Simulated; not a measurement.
Stepwise reaction of `B[Se]C` with hydrogen chloride, as a gas-phase model of exchange steps in deposition or etching. ΔE in kJ/mol; ΔG adds harmonic PBE0-D4 terms to CCSD(T)/CBS, at 1 bar.

Isolated molecules relaxed with PBE0-D4/def2-TZVP; ΔE leaves out vibrations. CBS: MP2 limit from def2 TZ/QZ plus the TZ coupled-cluster correction, frozen cores. This one scheme is used for every species. DFT in def2-TZVPP. B3LYP here is the variant with VWN-RPA as its local correlation; programs differ in this. For Se outer-core shells are correlated without core-valence functions, which leaves a few kJ/mol of doubt a bond. Scalar relativity is left out up to krypton. Each species was taken in one conformer, which may not be the lowest.

```
step                                reaction  PBE-D4  B3LYP-D4  ωB97M-V  CCSD(T)/CBS  ΔG(400 K)
   2  `C[Se]BCl` + HCl → `C[Se]B(Cl)Cl` + H₂   -64.5     -59.2    -59.2        -58.1      -53.7
```

**Question.** Give the row of step 1, `B[Se]C` + HCl → `C[Se]BCl` + H₂. (Estimate.)

**Answer.** Computed: 
```csv
step,reaction,PBE-D4,B3LYP-D4,ωB97M-V,CCSD(T)/CBS,ΔG(400 K)
1,`B[Se]C` + HCl → `C[Se]BCl` + H₂,-66.8,-60.9,-60.7,-59.9,-58.2
```

**Question.** By hand: ΔE of the 2 steps together at CCSD(T)/CBS.

**Answer.** (-59.9) + (-58.1) = -118.0 kJ/mol, or -59.0 kJ/mol a step.

In ΔE the steps differ by no more than 1.8 kJ/mol. All are downhill at CCSD(T)/CBS. ΔG lies between -58.2 and -53.7 kJ/mol a step. PBE-D4 differs from CCSD(T)/CBS by -6.9 to -6.4 kJ/mol a step. Isolated molecules leave out the surface, adducts and barriers. Largest T1 diagnostic: 0.013.

Wall times of runs on species here (2 to 8 atoms): PBE-D4/def2-TZVPP single point (5 runs), 0.1 to 3 s each; B3LYP-D4/def2-TZVPP single point (5 runs), 0.1 to 4.5 s each; wB97M-V/def2-TZVPP single point (5 runs), 0.15 to 13 s each; PBE0-D4/def2-TZVP vibrational analysis (5 runs), 0.15 s to 3.3 min each. They ran on 2 to 4 threads of Arm Neoverse V1 or Arm Neoverse V2 (where recorded). Some hosts were shared, so the times are rough. The program was a development build.
